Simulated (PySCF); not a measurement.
**Removal energies of Pa⁵⁺ from EOM-IP-GCCSD**

Reference: closed-shell Pa⁵⁺, [Rn]; one electron is removed. Calculated with PySCF 2.14, two-component X2C-1e with screened spin-orbit coupling, dyall-v2z with one added diffuse shell each of s, p, d, f, g type (27s24p18d13f3g, 307 functions); frozen [Xe] 4f14; the 212 highest virtual spinors dropped; of the others 106 kept and the rest restored at second order. No Breit or QED terms. Binding energies in eV.

| level | Koopmans | second order | EOM-CCSD |
| --- | --- | --- | --- |
| 5d3/2 | 165.50 | 164.02 | 164.72 |
| 5d5/2 | 157.40 | 156.23 | 155.84 |
| 6p1/2 | 83.635 | 83.641 | 83.486 |
| 6p3/2 | 72.992 | 73.592 | 73.517 |

In EOM-CCSD the overlap with the one-orbital guess is low for 5d3/2 (weight 0.65). That can mean mixing with two-hole, one-particle states, where second order and EOM-CCSD lose accuracy, or only a rotation among the degenerate components of the shell; the terms of those configurations are not listed.

For comparison, the ionisation energy of Pa⁵⁺ is 72 ± 2 eV (theoretical estimate listed by NIST; NIST Atomic Spectra Database, ionization energies).

Only part of the computed levels is shown.

Timing: the PySCF run behind this needed 12 s of wall time on 8 threads of Intel Xeon 6975P-C. The host was shared with other jobs, which can slow a run. Work shared with other runs, such as the integrals, isn't counted.
